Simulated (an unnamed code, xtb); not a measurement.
Relative energy of two conformers of C2H2BrF3

Structure I: `FCC(F)(F)Br`, a singlet. Structure II: `FCC(F)(F)Br`, a singlet. Both are isolated molecules in the gas phase, relaxed with BLYP-D3(BJ)/def2-SVP.

I (Å):

```
atom    x (Å)    y (Å)    z (Å)
   C  -0.3553   0.1610  -0.6592
   C  -0.0909   0.0419   0.8456
  Br  -0.6589   2.1031  -1.0851
   F   0.1222  -1.2883   1.1684
   F   0.6949  -0.2852  -1.3839
   F  -1.4492  -0.5423  -1.0276
   H  -0.9729   0.4310   1.3943
   H   0.8055   0.6441   1.0987
```

II (Å):

```xyz
8

C    -0.2237   -2.0452    2.6555
C     0.0762   -1.6037    1.2169
Br   -1.1948   -2.4289   -0.0805
F    -1.5131   -1.7199    3.0145
F     0.0045   -0.2576    1.0946
F     1.3411   -1.9918    0.9034
H     0.4979   -1.5134    3.3150
H    -0.0631   -3.1404    2.7311
```

Energies in hartree; the thermal terms are from BLYP-D3(BJ)/def2-SVP harmonic frequencies (ideal gas, rigid rotor, one conformer each, 298.15 K, 1 atm) and include the zero-point energy:

|  | I | II |
| --- | --- | --- |
| E, CCSD(T)/def2-SVP | −2948.094555 | −2948.094698 |
| E, MP2/def2-SVP | −2948.046365 | −2948.046405 |
| E, MP2/def2-TZVPP | −2949.126796 | −2949.126026 |
| zero-point energy | 0.041386 | 0.041319 |
| H(298 K) − E | 0.048589 | 0.048493 |
| G(298 K) − E | 0.009704 | 0.009624 |

Correct the CCSD(T) difference for the basis set by the MP2 change, then work out ΔE, ΔE₀, ΔH and ΔG for I → II in kJ/mol (1 Eh = 2625.50 kJ/mol) and the equilibrium ratio [II]/[I].

1. Differences II − I: CCSD(T) −0.000143, MP2 in the small set −0.000040, MP2 in the large set +0.000770 Eh.
2. ΔE = −0.000143 + (+0.000770 − (−0.000040)) = +0.000667 Eh = +1.75 kJ/mol.
3. ΔE₀ = ΔE + ΔZPE = +0.000667 + (−0.000067) Eh = +1.58 kJ/mol.
4. ΔH = ΔE + (−0.000096) Eh = +1.50 kJ/mol.
5. ΔG = ΔE + (−0.000080) Eh = +1.54 kJ/mol, so ΔS = (ΔH − ΔG)/T = −0.1 J/(mol K).
6. kT = 0.9442 mEh, so K = [II]/[I] = exp(−ΔG/kT) = exp(−0.62) ≈ 0.54.

The two are too close for this level to say which is favoured. An error of 4 kJ/mol in ΔG would change K by a factor of 5. Mirror images and further conformers aren't counted.

Other levels gave ΔE = +1.5 (BLYP-D3(BJ)/def2-SVP); −1.4 (HF/def2-SVP); −0.1 (MP2/def2-SVP); −0.4 (CCSD(T)/def2-SVP) kJ/mol. The correlated steps freeze 14 core orbitals; the filled d shell of Br is correlated, in a basis made for valence electrons. Programs: unnamed code.

Timing: 14 timed runs behind this (inputs of 8 atoms) took 0.92 s to 2.7 min of wall time each (median 18 s), on 2 threads of Intel Xeon at 2.5 GHz (Skylake/Cascade Lake). The hosts were shared, and the unnamed code was a development build.
